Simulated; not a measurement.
All-electron atom: Sc II in [Ar] 3d1 4s1 (the NIST ground configuration). Method: non-relativistic Kohn-Sham, PBE, spin-polarised, spherical densities, point nucleus; open shells are filled with parallel spins first; computed with a radial shooting solver on a logarithmic mesh with Libxc functionals.

Local quantities along the radius. ELF = 1/(1 + alpha^2) is the electron localisation function; alpha = (tau - tau_W)/tau_unif compares the Pauli kinetic energy density with that of the uniform gas (summed over spins); -r V(r) is the screened charge that the Kohn-Sham potential of spin up presents (atomic units); r v_xc is r times the local exchange-correlation potential of spin up (hartree bohr).

r (bohr)    ELF    alpha  -r V(r)   r v_xc
0.006262  1.000  0.01572    20.61  -0.1388
0.00822   1.000  0.01758    20.47  -0.1680
0.01079   1.000  0.02035    20.30  -0.2039
0.01416   0.999  0.02468    20.06  -0.2468
0.01874   0.999  0.03210    19.75  -0.2982
0.02459   0.998  0.04497    19.37  -0.3535
0.03228   0.995  0.06995    18.88  -0.4105
0.04237   0.985   0.1241    18.28  -0.4628
0.05607   0.936   0.2617    17.52  -0.5033
0.07359   0.729   0.6098    16.64  -0.5236
0.0966    0.367    1.314    15.59  -0.5285
0.1268    0.266    1.660    14.39  -0.5435
0.1664    0.485    1.030    13.12  -0.6688
0.2202    0.771   0.5457    11.69  -0.8121
0.289     0.850   0.4204    10.23  -0.8738
0.3794    0.722   0.6199    8.764  -0.8221
0.498     0.197    2.018    7.316  -0.7003
0.6589    0.199    2.004    5.948  -0.7232
0.8648    0.747   0.5824    4.810  -0.9442
1.135     0.849   0.4210    3.726   -1.013
1.49      0.697   0.6594    2.855  -0.9121
1.956     0.274    1.628    2.260  -0.7518
2.588     0.212    1.930    1.920  -0.6710
3.397     0.602   0.8123    1.774  -0.6753
4.458     0.794   0.5093    1.541  -0.5153
5.852     0.697   0.6586    1.452  -0.4485
7.743     0.232    1.819    1.288  -0.2878
10.16     0.008    11.19    1.104  -0.1041

On this mesh the ELF has minima near r = 0.13, 0.57, 2.3 bohr, which separate the shells, and maxima near 0.29 (0.85), 1.1 (0.85), 4.5 (0.79).

Run time: the calculation behind this took 0.21 s of wall time on one thread of Arm Neoverse N1. The host was shared, so the time is rough.
